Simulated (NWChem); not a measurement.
|  | SMILES | formula | geometry optimised at |
|---|---|---|---|
| A | [F][SnH3] | SnH3F | PBE0/def2-SVP |
| B | [OH][Al]([OH])[OH] | AlH3O3 | PBE0/def2-SVP |
| C | [OH][Ga]([OH])[OH] | GaH3O3 | PBE0/def2-SVP |
| D | OB(O)O | H3BO3 | PBE0/def2-SVP |

**Question.** Rank by static isotropic polarisability, lowest first, as NWChem gives it at CAM-B3LYP/def2-SVPD; def2 core potentials past Kr. Flexible species stand in one conformer each, which need not be the lowest.

**Answer.** D (27.6 bohr³), B (34.8 bohr³), C (38.1 bohr³), A (40.4 bohr³)
